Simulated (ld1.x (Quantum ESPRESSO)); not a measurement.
## Pseudopotential generation for fermium: PAW, PBE, scalar-relativistic.

Fm (Z = 100), PAW, made with ld1.x (Quantum ESPRESSO) 7.5 (PBE, scalar-relativistic). Core [Xe] 4f14 5d10, reference 5f12 6s2 6p6 6d0 7s2 7p0. Waves: 6s (bound): rcut 1.60, rcutus 1.85 bohr; 7s (bound): rcut 1.60, rcutus 1.85 bohr; 6p (bound): rcut 2.10, rcutus 2.40 bohr; 7p (bound, empty): rcut 2.10, rcutus 2.40 bohr; 6d (bound, empty): rcut 3.95, rcutus 4.40 bohr; 6d channel at 3.8 Ry: rcut 3.95, rcutus 4.40 bohr; 5f (bound): rcut 1.05, rcutus 1.35 bohr; 5f channel at 0.05 Ry: rcut 1.05, rcutus 1.35 bohr. Local part: all-electron potential smoothed inside 1.55 bohr (lloc = -2). Core correction: Bessel-smoothed model core inside 0.90 bohr. Augmentation charge: BESSEL, radius 0.95 bohr.

All-electron outer shells of the reference configuration (PBE, scalar-relativistic, ld1.x):

```tsv
shell	level (eV)	outermost node (bohr)	outermost maximum (bohr)
5p	-282.10	0.36	0.61
5d	-136.49	0.37	0.68
6s	-60.07	0.66	1.14
6p	-24.90	0.76	1.39
5f	-4.97	0.37	0.82
7s	-4.05	1.50	3.18
7p	-0.83	2.00	5.05
6d	-0.50	0.91	2.45
```

**Question.** Estimate the cutoffs (Ry, on a coarse ladder) from which the occupation-weighted sum of valence levels, in a spherical-Bessel basis at the reference potential, stays within 10 and 1 mRy of its value at 400 Ry.

**Answer.** 110 Ry and 180 Ry.

**Question.** Does the potential have ghost states?

**Answer.** No extra level below or beside the all-electron valence levels (s, p, d, f tested).

**Question.** Is the overlap operator S = 1 + Σ q|β⟩⟨β| positive definite (Bessel basis up to 400 Ry)?

**Answer.** Yes: its lowest eigenvalue is 0.05 (p channel).

**Question.** Which valence shell sets the plane-wave cutoff?

**Answer.** 5f: its level needs 110 Ry to come within 1 mRy, against 21 Ry for 7s.

Its largest configuration-test error is -3.2 meV (5f12 6s2 6p6 6d0 7s0 7p0). Test run stopped at test 3 of 7 (negative rho).

The calculation behind this took 2.7 s of wall time on one thread (processor not recorded).
